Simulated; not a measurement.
Abridged output of a molecular run:

```
Functional definition: HF
1354 factors; integrals over basis functions are off by at most 8.5e-4 eV
mean field evaluation 1: about -9407.3879 eV, gradient 2.8e1 eV
mean field evaluation 2: about -9407.3982 eV, gradient 2.8e1 eV
mean field evaluation 4: about -9411.8584 eV, gradient 4.4e0 eV
mean field evaluation 8: about -9412.0184 eV, gradient 4.1e-1 eV
mean field evaluation 16: about -9411.0544 eV, gradient 5.4e0 eV
mean field -9412.02405394 eV, -345.8855042832 hartree, gradient 2.4e-6 eV, S^2 0.767297; 2 other end points of the search recorded, 0 dependent functions left out
7 core orbitals not correlated: weight in the atoms' cores, before any rotation towards them, 1.000 or more for the frozen orbitals, at most 0.000 for the correlated occupied ones
reference -9412.02405394 eV, -345.8855042832 hartree; 16, 15 occupied and 176, 177 virtual orbitals, 1354 factors
second order -22.29267131 eV of doubles, -0.00000000 eV of singles
cycle   1  -21.91489208 eV  change    3.8e-1 eV  update   1.2e-1
cycle   2  -22.58118390 eV  change   -6.7e-1 eV  update   3.7e-2
cycle   3  -22.71575374 eV  change   -1.3e-1 eV  update   2.0e-2
cycle   4  -22.71310667 eV  change    2.6e-3 eV  update   6.6e-3
cycle   5  -22.71313824 eV  change   -3.2e-5 eV  update   3.5e-3
cycle   6  -22.71353919 eV  change   -4.0e-4 eV  update   1.4e-3
cycle   7  -22.71372963 eV  change   -1.9e-4 eV  update   6.5e-4
cycle   8  -22.71391411 eV  change   -1.8e-4 eV  update   2.5e-4
cycle   9  -22.71390954 eV  change    4.6e-6 eV  update   1.0e-4
cycle  10  -22.71386670 eV  change    4.3e-5 eV  update   3.8e-5
cycle  11  -22.71387937 eV  change   -1.3e-5 eV  update   1.8e-5
perturbative correction -0.95377136 eV, -0.0350504510 hartree
Total energy: -9435.69170466 eV, -346.7552744049 hartree
Checks for a lower state left out: cluster_reference
```

Its atoms:

Cartesian coordinates in Å:
```
C 0.137 0.994 -0.895
Sn 0.102 -1.070 -0.310
C -0.870 -1.090 1.582
N -1.464 -1.121 2.572
H -0.883 1.366 -0.973
H 0.645 1.098 -1.853
H 0.674 1.551 -0.125
H 1.658 -1.728 0.003
```

Q: Which basis set was used?
A. cc-pV(Q+d)Z
B. def2-SVP
C. def2-SVPD
D. def2-TZVPP

A: D. It gives 199 functions.

Q: Write the keys of the input that set method, charge and spin (a neutral closed shell needs none for the last two).

A: 
```yaml
magnetization: {spin_polarized: true, initial_magnetization: 1}
correlation: {method: ccsd_t}
scf: {omitted_lower_state_checks: [cluster_reference]}
```

Wall times of runs on this molecule (8 atoms): CCSD(T)/def2-SVP single point, 7.5 s; CCSD(T)/def2-TZVPP single point, 2.3 min. They ran on 4 threads of Intel Xeon at 2.8 GHz. The hosts were shared with other jobs. The program was a development build.
